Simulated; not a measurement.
Nudged elastic band run: C2H4BN

input.yaml

```yaml
crystal:
  periodic: [false, false, false]
  atoms:
    - { symbol: B, position_ang: [-0.434398, 1.162206, -0.283549] }
    - { symbol: C, position_ang: [0.519887, -0.027082, -0.156046] }
    - { symbol: C, position_ang: [0.0366, -1.33258, 0.360843] }
    - { symbol: "N", position_ang: [0.632064, -0.756692, 1.281699] }
    - { symbol: H, position_ang: [-0.290351, 1.968737, -1.172099] }
    - { symbol: H, position_ang: [-1.350811, 1.273324, 0.496133] }
    - { symbol: H, position_ang: [1.463666, -0.077091, -0.717975] }
    - { symbol: H, position_ang: [-0.484657, -2.267923, 0.134994] }
basis:
  gaussian: { orbitals: def2-SVP }
hamiltonian:
  xc: r2scan
  dispersion: d4
neb:
  order_check: false
  images: 5
  f_tol: 0.05
  max_iterations: 60
  final_atoms:
    - { symbol: B, position_ang: [-0.41234348, 1.16607376, -0.23228571] }
    - { symbol: C, position_ang: [0.46276671, -0.07616105, -0.24473598] }
    - { symbol: C, position_ang: [-0.35052212, -1.52463815, -0.54474599] }
    - { symbol: "N", position_ang: [0.14700146, -1.23600211, 0.58228529] }
    - { symbol: H, position_ang: [-0.05133006, 2.16217951, -0.81269347] }
    - { symbol: H, position_ang: [-1.48319953, 1.14071824, 0.32941129] }
    - { symbol: H, position_ang: [1.47920395, -0.09637897, -0.65863068] }
    - { symbol: H, position_ang: [0.30042307, -1.59289223, 1.52539525] }
  initial_path:
    images:
      - { positions_ang: [[-0.434398, 1.162206, -0.283549], [0.519887, -0.027082, -0.156046], [0.0366, -1.33258, 0.360843], [0.632064, -0.756692, 1.281699], [-0.290351, 1.968737, -1.172099], [-1.350811, 1.273324, 0.496133], [1.463666, -0.077091, -0.717975], [-0.484657, -2.267923, 0.134994]] }
      - { positions_ang: [[-0.43354504, 1.13598898, -0.26397], [0.51930831, -0.04995896, -0.1370998], [-0.00024525, -1.31302919, 0.09892492], [0.51125292, -0.80656348, 1.16703868], [-0.38910433, 1.87272543, -1.21131056], [-1.24721205, 1.37249074, 0.57055672], [1.52184766, -0.05918155, -0.57094758], [-0.39030221, -2.20957297, 0.29080762]] }
      - { positions_ang: [[-0.43269209, 1.10977197, -0.244391], [0.51872961, -0.07283591, -0.1181536], [-0.03709051, -1.29347839, -0.16299316], [0.39044184, -0.85643496, 1.05237837], [-0.48785766, 1.77671386, -1.25052212], [-1.1436131, 1.47165748, 0.64498044], [1.58002932, -0.0412721, -0.42392017], [-0.29594742, -2.15122294, 0.44662125]] }
      - { positions_ang: [[-0.43183913, 1.08355495, -0.224812], [0.51815092, -0.09571287, -0.0992074], [-0.07393576, -1.27392758, -0.42491124], [0.26963076, -0.90630644, 0.93771805], [-0.58661099, 1.68070228, -1.28973368], [-1.04001415, 1.57082422, 0.71940415], [1.63821098, -0.02336265, -0.27689275], [-0.20159263, -2.09287291, 0.60243487]] }
      - { positions_ang: [[-0.42534058, 1.11106122, -0.22730324], [0.49968952, -0.0891956, -0.14771693], [-0.16613121, -1.35749777, -0.46485616], [0.22875433, -1.016205, 0.81924046], [-0.40818402, 1.84119469, -1.13072028], [-1.18774261, 1.42745556, 0.58940653], [1.58520863, -0.04770142, -0.40413873], [-0.03425406, -1.92621269, 0.91008833]] }
      - { positions_ang: [[-0.41884203, 1.13856749, -0.22979447], [0.48122811, -0.08267832, -0.19622646], [-0.25832666, -1.44106796, -0.50480108], [0.1878779, -1.12610356, 0.70076288], [-0.22975704, 2.0016871, -0.97170687], [-1.33547107, 1.2840869, 0.45940891], [1.53220629, -0.0720402, -0.5313847], [0.1330845, -1.75955246, 1.21774179]] }
      - { positions_ang: [[-0.41234348, 1.16607376, -0.23228571], [0.46276671, -0.07616105, -0.24473598], [-0.35052212, -1.52463815, -0.54474599], [0.14700146, -1.23600211, 0.58228529], [-0.05133006, 2.16217951, -0.81269347], [-1.48319953, 1.14071824, 0.32941129], [1.47920395, -0.09637897, -0.65863068], [0.30042307, -1.59289223, 1.52539525]] }
```

Command:

```bash
$ dft run input.yaml --threads 2 --pin off --max-ram 3072MiB --backend cpu --events-out ev --progress --plain --runs-dir out
```

Output, in part (warnings, iteration lines, the closing report on the highest movable image, with atoms numbered from 0):

```
NEB end point (image 0): max|allowed force component| = 3.430e-3 eV/Å (the criterion of neb.relax_end_points is 1.000e-2)
NEB end point (image 6): max|allowed force component| = 2.173e-2 eV/Å (the criterion of neb.relax_end_points is 1.000e-2)
NEB iter   1: max|band force component| = 1.327e1 eV/Å  barrier→ = 4.5352 eV  barrier← = 3.3951 eV  Δτ_max = 0.2000 Å  (192 SCF iters)
NEB iter   2: max|band force component| = 2.503e0 eV/Å  barrier→ = 3.5029 eV  barrier← = 2.3628 eV  Δτ_max = 0.1973 Å  (174 SCF iters)
NEB iter   3: max|band force component| = 1.567e0 eV/Å  barrier→ = 3.1557 eV  barrier← = 2.0156 eV  Δτ_max = 0.1970 Å  (174 SCF iters)
NEB iter   4: max|band force component| = 2.660e0 eV/Å  barrier→ = 2.9078 eV  barrier← = 1.7677 eV  Δτ_max = 0.1002 Å  (185 SCF iters)
NEB iter   5: max|band force component| = 1.450e0 eV/Å  barrier→ = 2.6978 eV  barrier← = 1.5577 eV  Δτ_max = 0.1005 Å  (155 SCF iters)
NEB iter   6: max|band force component| = 6.240e-1 eV/Å  barrier→ = 2.5944 eV  barrier← = 1.4543 eV  CI = image 3  Δτ_max = 0.0973 Å  (150 SCF iters)
NEB iter   7: max|band force component| = 7.223e-1 eV/Å  barrier→ = 2.6175 eV  barrier← = 1.4775 eV  CI = image 3  Δτ_max = 0.0458 Å  (152 SCF iters)
NEB iter   8: max|band force component| = 2.431e-1 eV/Å  barrier→ = 2.6098 eV  barrier← = 1.4697 eV  CI = image 3  Δτ_max = 0.0491 Å  (158 SCF iters)
NEB iter   9: max|band force component| = 3.984e-1 eV/Å  barrier→ = 2.6070 eV  barrier← = 1.4669 eV  CI = image 3  Δτ_max = 0.0244 Å  (159 SCF iters)
NEB iter  10: max|band force component| = 1.024e-1 eV/Å  barrier→ = 2.6071 eV  barrier← = 1.4670 eV  CI = image 3  Δτ_max = 0.0219 Å  (164 SCF iters)
NEB iter  11: max|band force component| = 8.113e-2 eV/Å  barrier→ = 2.6068 eV  barrier← = 1.4667 eV  CI = image 3  Δτ_max = 0.0080 Å  (166 SCF iters)
NEB iter  12: max|band force component| = 1.722e-2 eV/Å  barrier→ = 2.6068 eV  barrier← = 1.4667 eV  CI = image 3  Δτ_max = 0.0000 Å  (417 SCF iters)
Total energy: -4293.89587841 eV, -157.7977630243 hartree
Atom 0 at    -0.401269     1.203333    -0.260301 Å, force     0.004095    -0.004543     0.001222 eV/Å
Atom 1 at     0.409677    -0.082455    -0.191537 Å, force    -0.004925     0.015800    -0.015089 eV/Å
Atom 2 at    -0.442047    -1.368316    -0.004672 Å, force     0.000787     0.000110     0.001213 eV/Å
Atom 3 at     0.208938    -0.927777     1.056076 Å, force    -0.003789    -0.011098     0.009344 eV/Å
Atom 4 at    -0.033388     2.101340    -0.977551 Å, force     0.001593     0.001403     0.000064 eV/Å
Atom 5 at    -1.415531     1.307876     0.385289 Å, force     0.000571    -0.000575    -0.000516 eV/Å
Atom 6 at     1.383975    -0.199250    -0.680729 Å, force    -0.002498    -0.002620     0.001897 eV/Å
Atom 7 at     0.381645    -2.091851     0.617427 Å, force     0.004166     0.001523     0.001865 eV/Å
Dipole moment:     0.308892    -0.174925    -0.006117 e Å
```

The forces met the threshold. Neighbouring images differ by up to 1.4 eV, so the band resolves the path poorly. A vibrational analysis at the climbing image gives one clearly imaginary mode, 1323i cm⁻¹: a first-order saddle point. The orbitals stay closed-shell, which can raise the energy where a bond breaks towards radicals; this wasn't checked here.

Final band (atoms are numbered from 1 in the order of the input):

```json
{"image": "0", "path coordinate (Å)": "0.00", "energy (kcal/mol)": "0.0", "C3–H8 (Å)": "1.09", "N4–H8 (Å)": "2.20"}
{"image": "1", "path coordinate (Å)": "0.56", "energy (kcal/mol)": "2.3", "C3–H8 (Å)": "1.09", "N4–H8 (Å)": "2.16"}
{"image": "2", "path coordinate (Å)": "1.11", "energy (kcal/mol)": "27.3", "C3–H8 (Å)": "1.08", "N4–H8 (Å)": "1.81"}
{"image": "3", "path coordinate (Å)": "1.67", "energy (kcal/mol)": "60.1", "C3–H8 (Å)": "1.26", "N4–H8 (Å)": "1.26"}
{"image": "4", "path coordinate (Å)": "2.19", "energy (kcal/mol)": "41.2", "C3–H8 (Å)": "1.78", "N4–H8 (Å)": "1.03"}
{"image": "5", "path coordinate (Å)": "2.72", "energy (kcal/mol)": "28.3", "C3–H8 (Å)": "2.12", "N4–H8 (Å)": "1.02"}
{"image": "6", "path coordinate (Å)": "3.25", "energy (kcal/mol)": "26.3", "C3–H8 (Å)": "2.17", "N4–H8 (Å)": "1.02"}
```

Run time: 110 s on 2 threads of Intel(R) Xeon(R) Platinum 8259CL CPU @ 2.50GHz (Skylake/Cascade Lake) (shared host), peak memory 0.17 GiB.
